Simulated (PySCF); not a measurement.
Record of a relaxation.

Compound: Ag(CO)Br, CAgBrO (singlet state).
Bonds: Ag1–C2, Ag1–Br4, C2–O3.

Computed by this run: PySCF, PBE0-D3(BJ)/def2-SVP geometry optimisation, gas phase, def2 core potentials past Kr; density fitting, grid level 1; the optimiser is geomeTRIC in internal coordinates, started from a GFN2-xTB structure with every atom displaced at random (about 0.03 Å). The frame can shift and turn from step to step; on so coarse a grid that alone can change the energy by a few meV, and forces under 0.02 eV/Å are noise.

Step 0: E = -77108.1838 eV, largest atomic force 2.277 eV/Å
```
atom  x, y, z in Å  |  force x, y, z in eV/Å
Ag1     0.046   -0.050   -0.675   -0.068   0.098  -0.066
C2     -0.033   -0.003    1.270    0.070  -0.096  -1.428
O3     -0.031   -0.028    2.381   -0.055   0.018   2.276
Br4     0.102   -0.009   -3.006    0.052  -0.020  -0.782
```

Step 1: E = -77108.2492 eV, largest atomic force 0.228 eV/Å
```
atom  x, y, z in Å  |  force x, y, z in eV/Å
Ag1     0.042   -0.040   -0.689   -0.043   0.076  -0.210
C2     -0.034   -0.011    1.307    0.061  -0.098   0.023
O3     -0.039   -0.033    2.432   -0.043   0.040   0.181
Br4     0.114   -0.008   -3.079    0.025  -0.018   0.007
```

Step 2: E = -77108.2523 eV, largest atomic force 0.142 eV/Å
```
atom  x, y, z in Å  |  force x, y, z in eV/Å
Ag1     0.040   -0.031   -0.697   -0.031   0.053  -0.070
C2     -0.036   -0.017    1.314    0.042  -0.073   0.115
O3     -0.048   -0.037    2.441   -0.033   0.031  -0.065
Br4     0.128   -0.005   -3.088    0.021  -0.011   0.020
```

Step 3: E = -77108.2533 eV, largest atomic force 0.090 eV/Å
```
atom  x, y, z in Å  |  force x, y, z in eV/Å
Ag1     0.040   -0.022   -0.702   -0.015   0.024   0.026
C2     -0.042   -0.026    1.318    0.019  -0.037   0.049
O3     -0.065   -0.043    2.445   -0.021   0.016  -0.086
Br4     0.150    0.000   -3.091    0.016  -0.002   0.012
```

Step 4: E = -77108.2537 eV, largest atomic force 0.063 eV/Å
```
atom  x, y, z in Å  |  force x, y, z in eV/Å
Ag1     0.042   -0.013   -0.704    0.001  -0.001   0.063
C2     -0.050   -0.035    1.319    0.000  -0.006  -0.029
O3     -0.088   -0.050    2.445   -0.011   0.001  -0.037
Br4     0.179    0.008   -3.090    0.011   0.006   0.003
```

Step 5: E = -77108.2539 eV, largest atomic force 0.098 eV/Å
```
atom  x, y, z in Å  |  force x, y, z in eV/Å
Ag1     0.049   -0.004   -0.703    0.019  -0.029   0.066
C2     -0.066   -0.048    1.317   -0.020   0.028  -0.092
O3     -0.127   -0.062    2.441   -0.001  -0.017   0.033
Br4     0.228    0.023   -3.085    0.002   0.017  -0.007
```

Step 6: E = -77108.2541 eV, largest atomic force 0.099 eV/Å
```
atom  x, y, z in Å  |  force x, y, z in eV/Å
Ag1     0.058    0.002   -0.700    0.029  -0.039   0.031
C2     -0.083   -0.060    1.313   -0.027   0.040  -0.086
O3     -0.163   -0.077    2.436    0.004  -0.026   0.065
Br4     0.271    0.045   -3.079   -0.006   0.026  -0.010
```

Step 7: E = -77108.2541 eV, largest atomic force 0.082 eV/Å
```
atom  x, y, z in Å  |  force x, y, z in eV/Å
Ag1     0.079    0.008   -0.694    0.037  -0.037  -0.051
C2     -0.112   -0.087    1.304   -0.031   0.036  -0.014
O3     -0.227   -0.114    2.424    0.009  -0.037   0.073
Br4     0.343    0.102   -3.065   -0.015   0.037  -0.007
```

Step 8: E = -77108.2544 eV, largest atomic force 0.071 eV/Å
```
atom  x, y, z in Å  |  force x, y, z in eV/Å
Ag1     0.083    0.006   -0.693    0.028  -0.022  -0.061
C2     -0.114   -0.090    1.304   -0.024   0.019   0.029
O3     -0.229   -0.122    2.424    0.007  -0.030   0.032
Br4     0.342    0.116   -3.065   -0.011   0.033   0.000
```

Step 9: E = -77108.2548 eV, largest atomic force 0.056 eV/Å
```
atom  x, y, z in Å  |  force x, y, z in eV/Å
Ag1     0.087    0.002   -0.695    0.014  -0.012  -0.032
C2     -0.114   -0.087    1.305   -0.015   0.005   0.054
O3     -0.227   -0.121    2.426    0.007  -0.022  -0.026
Br4     0.338    0.116   -3.067   -0.006   0.029   0.004
```

Step 10: E = -77108.2549 eV, largest atomic force 0.030 eV/Å
```
atom  x, y, z in Å  |  force x, y, z in eV/Å
Ag1     0.091    0.002   -0.696    0.001  -0.007   0.000
C2     -0.115   -0.086    1.307   -0.003  -0.004   0.023
O3     -0.230   -0.123    2.427    0.003  -0.017  -0.025
Br4     0.337    0.116   -3.068   -0.001   0.028   0.002
```

Step 11: E = -77108.2549 eV, largest atomic force 0.028 eV/Å
```
atom  x, y, z in Å  |  force x, y, z in eV/Å
Ag1     0.091    0.003   -0.696   -0.001  -0.007   0.003
C2     -0.115   -0.085    1.307    0.001  -0.004   0.003
O3     -0.229   -0.124    2.427    0.000  -0.017  -0.007
Br4     0.336    0.115   -3.069    0.000   0.028   0.001
```

**Question.** Summarise the path.

**Answer.** The energy falls by 0.0711 eV from step 0 to step 11; nine tenths of that is first reached at step 1. It never rises by more than 0.2 meV. The largest force goes from 2.277 to 0.028 eV/Å. Among the bonds Ag1–C2 changes most, from 1.947 to 2.015 Å; the atoms move by 0.060 Å rms after alignment.

**Question.** Follow the three bonds and two angles with the largest change from start to end.

**Answer.** 
```
step  E above end (eV)  largest force (eV/Å)  Ag1–C2 (Å)  Ag1–Br4 (Å)  C2–O3 (Å)  Ag1–C2–O3 (°)  C2–Ag1–Br4 (°)
   0            0.0711                 2.277       1.947        2.332      1.111          176.4           177.4
   1            0.0057                 0.228       1.998        2.391      1.126          177.2           178.3
   2            0.0027                 0.142       2.013        2.392      1.127          177.9           178.9
   3            0.0016                 0.090       2.022        2.391      1.127          178.6           179.5
   4            0.0012                 0.063       2.024        2.390      1.127          179.3           179.3
   5            0.0010                 0.098       2.023        2.389      1.126          179.4           178.8
   6            0.0009                 0.099       2.019        2.388      1.126          179.1           178.7
   7            0.0009                 0.082       2.009        2.388      1.126          178.6           179.0
   8            0.0006                 0.071       2.009        2.388      1.126          178.9           179.4
   9            0.0002                 0.056       2.012        2.388      1.127          179.2           179.6
  10            0.0000                 0.030       2.015        2.388      1.127          179.4           179.7
  11            0.0000                 0.028       2.015        2.388      1.127          179.5           179.8
```

The cost below is that of the whole optimisation. The run took 38 s of wall time on Arm Neoverse V2, one thread, no GPU, shared host, and the process peaked at 0.36 GiB of memory.
